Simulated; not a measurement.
Task: These are the eigenvalues of the occupied orbitals of an atom or ion with whole-number occupations (hartree). All-electron calculation, scalar-relativistic Kohn-Sham, Wu-Cohen GGA, spin-polarised, spherical densities, point nucleus. Program: a radial shooting solver on a logarithmic mesh with Libxc functionals.

1s up: -4382.652
1s down: -4382.649
2s up: -823.9387
2s down: -823.9366
2p up: -681.6644
2p down: -681.6615
3s up: -209.7918
3s down: -209.7738
3p up: -170.4295
3p down: -170.4107
3d up: -136.9706
3d down: -136.9555
4s up: -54.82537
4s down: -54.81118
4p up: -41.98013
4p down: -41.96738
4d up: -29.29017
4d down: -29.27628
4f up: -15.91151
4f down: -15.89192
5s up: -13.32270
5s down: -13.26041
5p up: -9.33634
5p down: -9.25654
5d up: -5.20259
5d down: -5.10106
6s up: -3.17023
6s down: -3.02257
6p up: -2.15111
6p down: -2.00882
5f up: -1.48104
6f up: -0.48648

Which element is it, and in what charge state? The configuration may be excited. Open shells, if any, are filled with parallel spins first.

Result: Z = 93, neptunium, charge +3: Np3+ in [Hg] 5f4 6p4 6f2. The list shows which subshells hold electrons but not how many an open one holds; the 1s level, -4382.7 hartree, gives Z - s = 93.6 by -(Z - s)^2/2, which with screening and relativity narrows Z to a few neighbours, and the depths of the outer levels then fix element, charge and occupations together.

The run behind this took 0.52 s of wall time on one thread of Arm Neoverse N1. The host was shared with other jobs.
